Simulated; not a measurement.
All-electron atom: Ti+ in [Ar] 3d1.5 4s1 4d0.5 (fractional occupations, a model configuration). Calculated with a radial shooting solver on a logarithmic mesh with Libxc functionals: scalar-relativistic Kohn-Sham, PBE, spin-unpolarised, spherical densities, finite nucleus; Fermi nuclear charge, rms radius 3.5921 fm.

X-ray form factor f0, the Fourier transform of the density (f0(0) = 21):

sin(theta)/lambda (1/angstrom)  f0 (electrons)
0.05                                    20.268
0.1                                     18.898
0.15                                    17.441
0.2                                     15.963
0.25                                    14.530
0.3                                     13.184
0.4                                     10.876
0.5                                      9.175
0.6                                      8.022
0.8                                      6.670
1                                        5.743
1.25                                     4.652
1.5                                      3.659
2                                        2.294

Timing: the calculation behind this took 0.13 s of wall time on one thread of Intel Xeon Platinum 8259CL. The host was shared with other jobs.
